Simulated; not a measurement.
Reactions of trimethylsilanol (`C[Si](C)(C)O`).

Computed with an electronic-structure code on PBE0-D4/def2-TZVP structures; ΔE is electronic, products minus reactants. CCSD(T)/CBS is the MP2 limit (def2-TZVPP, def2-QZVPP) plus CCSD(T) − MP2 in def2-TZVPP, frozen cores. This one scheme is used for every species. Double bonds are as drawn, so ΔE can hold a change between cis and trans. DFT in def2-TZVPP. For Ga outer-core shells are correlated without core-valence functions, which leaves a few kJ/mol of doubt a bond. Scalar relativity is left out up to krypton. Each species was taken in one conformer, which may not be the lowest.

| reaction | CCSD(T)/CBS(def2) (kJ/mol) |
| --- | --- |
| `C[Si](C)(C)O` + `Oc1ccsc1` → `C[Si](C)(O)O` + `Cc1ccsc1` | -153 |
| `C[Si](C)(C)O` + `ClCC(Cl)Cl` → `C[Si](C)(O)Cl` + `CC(Cl)CCl` | -162 |
| `C[Si](C)(C)O` + `B/C=C/[SiH3]` → `B[Si](C)(C)C` + `O/C=C/[SiH3]` | 204 |
| `C[Si](C)(C)O` + `ClB1CS1` → `C[Si](C)(O)Cl` + `CB1CS1` | ? |
| `C[Si](C)(C)O` + `[CH3][Zn][S][SiH3]` → `[CH3][Zn][S][Si](C)(C)C` + `O[SiH3]` | 2 |
| `C[Si](C)(C)O` + `[GaH2][GaH2]` → `C[Si](C)(C)[GaH2]` + `[OH][GaH2]` | ? |
| `C[Si](C)(C)O` + `CC(C)(C)N` → `C[Si](C)(N)O` + `CC(C)(C)C` | ? |
| `C[Si](C)(C)O` + `C=NC(=N)O` → `C[Si](C)(O)O` + `C=NC(C)=N` | -102 |
| `C[Si](C)(C)O` + `[PH2][GaH2]` → `C[Si](C)(O)P` + `[CH3][GaH2]` | 44 |
| `C[Si](C)(C)O` + `[OH][Al]([F])[Cl]` → `C[Si](C)(C)[Al]([F])[Cl]` + `OO` | 577 |

**Question.** Fill in the missing values. (Estimate.)

**Answer.** Computed: `C[Si](C)(C)O` + `ClB1CS1` → `C[Si](C)(O)Cl` + `CB1CS1`: -53.9 kJ/mol; `C[Si](C)(C)O` + `[GaH2][GaH2]` → `C[Si](C)(C)[GaH2]` + `[OH][GaH2]`: +65.3 kJ/mol; `C[Si](C)(C)O` + `CC(C)(C)N` → `C[Si](C)(N)O` + `CC(C)(C)C`: -87.5 kJ/mol.

Largest T1 diagnostic: 0.015, for `[OH][GaH2]`.

Wall-clock times of runs on species here (4 to 19 atoms): PBE0-D4/def2-TZVPP single point (29 runs), 0.45 to 15 s each on 2 to 4 threads, plus one NVIDIA H100 GPU for 5 of the runs; PBE0-D4/def2-TZVP vibrational analysis (24 runs), 4 s to 5.1 min each on 2 to 4 threads, plus one NVIDIA H100 GPU for 2 of the runs. They ran on various AMD EPYC, Arm Neoverse and Intel Xeon processors (where recorded). Some hosts and some GPUs were shared, and the program was a development build.
